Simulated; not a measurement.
cis-NiH2(NCMe)2 (C₄H₈N₂Ni). The state is a singlet with charge 0. Geometry PBE0-D4/def2-SVP; atoms count from 1.

```
atom   x (Å)   y (Å)   z (Å)
  C1   1.855  -0.307  -1.410
  C2   2.476  -1.099  -2.452
  C3  -1.930   0.156   1.331
  C4  -3.223  -0.402   1.675
  N5   1.385   0.346  -0.576
  N6  -0.902   0.626   1.079
 Ni7   0.715   1.438   0.745
  H8   0.525   2.488   1.733
  H9   1.868   2.324   0.761
 H10   3.478  -0.707  -2.682
 H11   1.869  -1.070  -3.369
 H12   2.574  -2.147  -2.131
 H13  -3.670   0.159   2.509
 H14  -3.119  -1.455   1.975
 H15  -3.904  -0.350   0.812
```

The restricted singlet is unstable towards broken spin symmetry in Hartree–Fock (as tested in another run); at PBE0-D4/def2-TZVP this wasn't settled. No other spin state of charge 0 was run.

Q: Estimate the Mulliken populations from the PBE0/def2-TZVP orbitals of the program.

A: 
```tsv
atom	charge (e)	d electrons
C1	-0.15	–
C2	-0.26	–
C3	-0.15	–
C4	-0.26	–
N5	0.12	–
N6	0.12	–
Ni7	-0.36	8.95
H8	-0.04	–
H9	-0.04	–
H10	0.17	–
H11	0.17	–
H12	0.17	–
H13	0.17	–
H14	0.17	–
H15	0.17	–
```
Mulliken values and Mayer orders depend strongly on the basis.

Q: And the Mayer bond orders between bonded heavy atoms (over 0.3)?

A: N5–Ni7 0.60 (1.84 Å); N6–Ni7 0.60 (1.84 Å); C1–C2 0.99 (1.45 Å); C1–N5 2.72 (1.16 Å); C3–C4 0.99 (1.45 Å); C3–N6 2.72 (1.16 Å).
